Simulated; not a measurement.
Isolated molecules relaxed with PBE0-D4/def2-TZVP; ΔE leaves out vibrations. CCSD(T)/CBS is the MP2 limit (def2-TZVPP, def2-QZVPP) plus CCSD(T) − MP2 in def2-TZVPP, frozen cores. This one scheme is used for every species. Functionals use def2-TZVPP. Close contacts that the SMILES don't draw, and that count in the energies: Cl···B 2.08 Å in `BC(C)(F)Cl`; Cl···B 2.09 Å in `BC(C)(C)Cl`.

`BC(C)(F)Cl` + CH₄ → `BC(C)(C)Cl` + H–F  (formal exchange of groups at a C–F bond)

| level | ΔE (kcal/mol) |
| --- | --- |
| PBE0-D4 | -6.7 |
| r2SCAN | -3.3 |
| CCSD/def2-TZVPP | -8.9 |
| HF/def2-QZVPP | -4.6 |

(1) What does CCSD(T)/CBS give? (Best estimate.)

Largest T1 diagnostic among the species: 0.012.

Answers

(1) Computed: -10.0 kcal/mol. The listed levels differ from it by 3.3, 6.7, 1.1, 5.4 kcal/mol.

The D4 term adds −2.3 kcal/mol with B3LYP and −1.3 kcal/mol with PBE0; it sums over pairs of atoms, weighted by their polarisabilities, and B3LYP, whose exchange is more repulsive, gets the larger term. From PBE to PBE0 (25 % exact exchange), in def2-TZVPP and without D4, ΔE moves by −2.4 kcal/mol.

B3LYP here is the variant with VWN-RPA as its local correlation; programs differ in this.

CCSD(T)/CBS has its own doubt, a few kJ/mol and more with outer-core shells, so smaller differences from it don't rank the levels.

Wall-clock times of runs on species here (2 to 13 atoms): PBE0-D4/def2-TZVPP single point (4 runs), 0.15 to 3.3 s each; CCSD(T)/def2-TZVPP single point (4 runs), 0.25 s to 3.4 min each. They ran on 2 to 4 threads of Arm Neoverse V1 or Arm Neoverse V2 (where recorded). Some hosts were shared, and the program was a development build.
